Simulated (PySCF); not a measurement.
C6H4Cl, charge +1, singlet, at a GFN2-xTB geometry (a state made from the parent by changing its charge); PySCF with CCSD/STO-3G.

Starting point, a job that works:

Here is a job for PySCF.
```python
from pyscf import gto, scf, cc

mol = gto.M(
    atom='''
Cl    1.93825069    1.04882747    0.02645322
C     0.45458217    0.24089651    0.00614659
C     0.46445102   -1.19249117   -0.00999275
C    -0.76461497   -1.66688391   -0.02461017
C    -2.01873151   -1.25018804   -0.02933668
C    -1.96135740    0.16892572   -0.01285265
C    -0.78457867    0.88006295    0.00404910
H     1.38960991   -1.74343539   -0.00926089
H    -2.94210276   -1.79994508   -0.04250556
H    -2.92020087    0.67064053   -0.01439491
H    -0.81607190    1.96074060    0.01603603
''',
    basis='sto-3g',
    charge=1,
    verbose=4,
)

mf = scf.RHF(mol)
mf.kernel()

mycc = cc.CCSD(mf)
mycc.kernel()
print('E(CCSD) = %.10f' % mycc.e_tot)
```

It converges to -681.38981 Eh.

Edit:
```diff
     charge=1,
+    max_memory=4,
 )
```

Question: What happens when this is run?

Answer: max_memory was typed in GB, but PySCF reads MB. The program accepts it and gives the same energy as the correct input, -681.38981 Eh, so here the slip does no harm.

Edit:
```diff
 mycc = cc.CCSD(mf)
+mycc.max_cycle = 3
 mycc.kernel()
```

Question: Predict the outcome of the edited job.

Answer: mycc.max_cycle is too small. The run doesn't converge: `CCSD not converged`.

Edit:
```diff
+C    -1.96135740    0.16892572   -0.01285265
```

Question: What does the program do after this edit?

Answer: The line of atom 6 was pasted twice. The program stops before any SCF cycle: `RuntimeError: Ill geometry`.

Edit:
```diff
     atom='''
-Cl    1.93825069    1.04882747    0.02645322
-C     0.45458217    0.24089651    0.00614659
-C     0.46445102   -1.19249117   -0.00999275
-C    -0.76461497   -1.66688391   -0.02461017
-C    -2.01873151   -1.25018804   -0.02933668
-C    -1.96135740    0.16892572   -0.01285265
-C    -0.78457867    0.88006295    0.00404910
-H     1.38960991   -1.74343539   -0.00926089
-H    -2.94210276   -1.79994508   -0.04250556
-H    -2.92020087    0.67064053   -0.01439491
-H    -0.81607190    1.96074060    0.01603603
+Cl    3.66276296    1.98199667    0.04998934
+C     0.85903580    0.45522843    0.01161537
+C     0.87768523   -2.25348172   -0.01888356
+C    -1.44491288   -3.14995407   -0.04650648
+C    -3.81484967   -2.36251300   -0.05543829
+C    -3.70642832    0.31922335   -0.02428799
+C    -1.48263881    1.66307795    0.00765169
+H     2.62598215   -3.29461540   -0.01750055
+H    -5.55976845   -3.40140324   -0.08032387
+H    -5.51837987    1.26732693   -0.02720244
+H    -1.54215239    3.70526274    0.03030370
 ''',
```

Question: What happens when this is run?

Answer: Coordinates in bohr were typed where the program reads ångström. The run doesn't converge: `CCSD not converged`.
